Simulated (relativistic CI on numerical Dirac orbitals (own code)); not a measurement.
# What each ingredient does to the levels of Lr37+

Base calculation: Dirac-Coulomb-Breit CI, orbitals from a KLI potential per configuration, model QED (radiative potential, 1s self-energy scaled to tabulated hydrogen-like ionisation energies), unscaled Slater integrals.

Configurations in the expansion (outside the closed core [Kr] 4d10): 4f¹⁴5s²5p⁴, 4f¹⁴5s5p⁵, 4f¹⁴5s²5p³5d, 4f¹⁴5p⁶, 4f¹⁴5s²5p³5f, 4f¹⁴5s5p⁴5d, 4f¹⁴5s²5p³5g, 4f¹⁴5s5p⁴5f, 4f¹³5s²5p⁵, 4f¹⁴5p⁵5d, 4f¹⁴5s²5p²5d5f, 4f¹⁴5s5p⁴5g, 4f¹⁴5s5p³5d², 4f¹⁴5s²5p³6s, 4f¹⁴5s²5p³6p, 4f¹⁴5p⁵5f, 4f¹⁴5p⁵6s, 4f¹⁴5s²5p²5f6s, 4f¹⁴5s5p³5d6s, 4f¹³5s²5p⁴5d, 4f¹⁴5s5p⁴6s, 4f¹⁴5s²5p³6d, 4f¹⁴5s²5p²5d², 4f¹⁴5s²5p5d³, 4f¹⁴5s²5p5d²5f, 4f¹⁴5s5p²5d³, 4f¹⁴5s²5p5d²5g, 4f¹⁴5s5p²5d²5f, 4f¹⁴5p⁴5d², 4f¹⁴5p³5d³, 4f¹⁴5p³5d²5f, 4f¹⁴5p³5d²5g, 4f¹⁴5s²5p²6s², 4f¹⁴5s²5p5d6s², 4f¹⁴5s²5p5f6s², 4f¹⁴5s5p²5d6s², 4f¹⁴5s²5p5g6s², 4f¹⁴5s5p²5f6s². Double excitations out of closed p, d and f shells are left out; levels of such configurations are missing from the list, as are those of other unlisted configurations, and high levels can miss mixing partners. These lack a partner that the ground configuration has and come out too high: 4f¹³5s²5p⁴5d, 4f¹⁴5s5p⁴5g, 4f¹⁴5s²5p³6s, 4f¹⁴5s²5p³6p, 4f¹⁴5s5p⁴6s.

Variants: (1) configuration mixing switched off; (2) only the first 3 configurations. Shifts of the energy above 4f¹⁴5s²5p⁴ ³P2, in eV, for the lowest level and the first level of each name with at least 55 % of one term (blank where a level changes its place among those of its configuration and J or its character, or is not in the variant):

| Level | Base | Δ(1) | Δ(2) |
| --- | --- | --- | --- |
| 4f¹⁴5s²5p⁴ ³P2 | 0.000 | 0.000 | 0.000 |
| 4f¹⁴5s²5p⁴ ¹S0 | 7.133 | +0.195 | +0.195 |
| 4f¹⁴5s²5p³5d ³P°0 | 139.392 | +0.041 | +0.040 |
| 4f¹⁴5s²5p⁴ ³P1 | 146.342 | +0.541 | +0.541 |
| 4f¹⁴5s²5p⁴ ¹D2 | 149.660 | +0.767 | +0.767 |
| 4f¹⁴5s5p⁵ ³P°2 | 240.544 | +2.943 | -0.069 |
| 4f¹⁴5s²5p²5d² ³P0 | 285.801 | -1.192 |  |
| 4f¹⁴5s²5p⁴ ³P0 | 298.805 | +1.667 | +1.667 |
| 4f¹⁴5s²5p³5d ³G°5 | 311.471 | +0.696 | +0.696 |
| 4f¹⁴5s²5p³5f ³D1 | 343.266 | +1.034 |  |
| 4f¹⁴5s5p⁴5d ³D1 | 383.992 | +2.098 |  |
| 4f¹⁴5s5p⁴5d ³P0 | 387.102 | +2.164 |  |

At this charge energies of transitions that change n are usually good to better than 1 %, and those within a shell (Δn = 0) to a few per cent.

Ionisation energy from the two ground configurations alone: base 1356.44 eV. The NIST ASD value (theoretical) is 1360 eV.

LS names give the leading component of a level, which can be under half, so a name can repeat, a term be missing and a line seem to break the LS rules.

Cost: 3 timed runs behind this took 0.24 to 20 s of wall time each, on one thread of Arm Neoverse V1. The hosts were shared with other jobs, which can slow a run.
